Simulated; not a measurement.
Results of a calculation; reference values are marked as such.
The bromine ion Br30+, configuration 1s1.75 2s2 2p1 3p0.25 (fractional occupations, a model configuration). Level of theory: scalar-relativistic Kohn-Sham, BLYP, spin-unpolarised, spherical densities, point nucleus (a radial shooting solver on a logarithmic mesh with Libxc functionals).

Unscreened Slater integrals over Kohn-Sham orbitals (cm^-1).

\begin{tabular}{lr}
integral & value \\ \hline
F0(3p,3p) & 506670 \\
F2(3p,3p) & 253830 \\
F0(3p,2p) & 665850 \\
F2(3p,2p) & 178080 \\
G0(3p,2p) & 69545 \\
G2(3p,2p) & 78243 \\
F0(3p,2s) & 642200 \\
G1(3p,2s) & 56704 \\
F0(3p,1s) & 771710 \\
G1(3p,1s) & 88884 \\
F0(2p,2p) & 1324900 \\
F2(2p,2p) & 635570 \\
F0(2p,2s) & 1201700 \\
G1(2p,2s) & 671550 \\
F0(2p,1s) & 1786900 \\
G1(2p,1s) & 350180 \\
F0(2s,2s) & 1125300 \\
F0(2s,1s) & 1576800 \\
G0(2s,1s) & 159450 \\
F0(1s,1s) & 4864200 \\
\end{tabular}

Derived for the open shells (J is the average intra-shell exchange parameter used in DFT+U). 2p: J = F2/5 = 127100 cm^-1. 3p: J = F2/5 = 50770 cm^-1.

Time and hardware: the calculation behind this took 0.07 s of wall time on one thread (processor not recorded).
